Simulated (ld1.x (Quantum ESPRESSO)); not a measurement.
**What the settings do to the PAW potential of Li (Z = 3)**

Base potential:

| Item | Value |
| --- | --- |
| Element | lithium (Li) |
| Generator | ld1.x (Quantum ESPRESSO) 7.5 |
| Type | PAW |
| Functional | PBE |
| Relativity | scalar-relativistic |
| Frozen core | none |
| Valence charge | 3 |
| Reference configuration | 1s2 2s0.5 2p0 (charge +0.5) |
| Partial waves | 1s (bound): rcut 1.15, rcutus 1.40 bohr; 2s (bound): rcut 1.15, rcutus 1.40 bohr; 2p (bound, empty): rcut 3.80, rcutus 4.50 bohr; 2p channel at 0.3 Ry: rcut 3.80, rcutus 4.50 bohr |
| Local potential | all-electron potential smoothed inside 1.45 bohr (lloc = -1) |
| Core correction | none |
| Augmentation charge | PSQ, inside the norm-conserving radii |

Cutoffs, loose and tight: the cutoffs (Ry, on a coarse ladder) from which the occupation-weighted sum of valence levels, in a spherical-Bessel basis at the reference potential, stays within 10 and 1 mRy of its value at 400 Ry. They do not see the model core or the augmentation charge, which bear on the density cutoff. Test errors are all-electron minus pseudo excitation energies from the reference, over the configurations 1s2 2s1 2p0; 1s2 2s0 2p0; 1s2 2s0 2p1; 1s1 2s1 2p0. A dash means not determined; rows that change the core or the reference have their own tests.

Cutoffs are not given where the Bessel-basis levels miss the radial ones by over 6 mRy, ghosts where they miss by over 20 mRy; a channel whose overlap is not positive is not tested.

A file whose overlap is not positive is unfit for use, and its test errors describe a broken file.

| change | outcome | cutoff, loose | cutoff, tight | bound ghosts | largest test error (meV) |
| --- | --- | --- | --- | --- | --- |
| base | generated, overlap not positive | – | – | not determined (overlap not positive) | test run stopped at test 4 of 4 (negative rho), 3 before it not solved |
| waves 2p (bound): rcut 2.76, rcutus 2.92 bohr; 2p channel at 0.3 Ry: rcut 2.76, rcutus 2.92 bohr | generated | 35 Ry | 50 Ry | none | test run stopped at test 4 of 4 (negative rho), 3 before it not solved |
| waves 2p (bound): rcut 3.64, rcutus 3.86 bohr; 2p channel at 0.3 Ry: rcut 3.64, rcutus 3.86 bohr | generated | 35 Ry | 50 Ry | none | test run stopped at test 4 of 4 (negative rho), 3 before it not solved |
| waves 2p (bound): rcut 3.80, rcutus 4.30 bohr; 2p channel at 0.3 Ry: rcut 3.80, rcutus 4.30 bohr | generated, overlap not positive | – | – | not determined (overlap not positive) | test run stopped at test 4 of 4 (negative rho), 3 before it not solved |
| waves 2p (bound): rcut 3.80, rcutus 5.32 bohr; 2p channel at 0.3 Ry: rcut 3.80, rcutus 5.32 bohr | generated, overlap not positive | – | – | not determined (overlap not positive) | test run stopped at test 4 of 4 (negative rho), 3 before it not solved |
| waves 2p (bound): rcut 3.80, rcutus 5.74 bohr; 2p channel at 0.3 Ry: rcut 3.80, rcutus 5.74 bohr | generated, overlap not positive | – | – | not determined (overlap not positive) | test run stopped at test 1 of 4 (negative norm?) |
| waves 2p (bound): rcut 3.80, rcutus 6.74 bohr; 2p channel at 0.3 Ry: rcut 3.80, rcutus 6.74 bohr | failed: compute_chi: phi_in too large before r_c | – | – | – | – |

Reading the sweep of the p radius (base included, trends over the rows without a ghost): The generation fails at 6.74 bohr.

Cost: 7 timed runs behind this (1 unconverged or failed) lasted 0.59 to 3 s of wall time each (median 2.6 s), on one thread (processor not recorded).
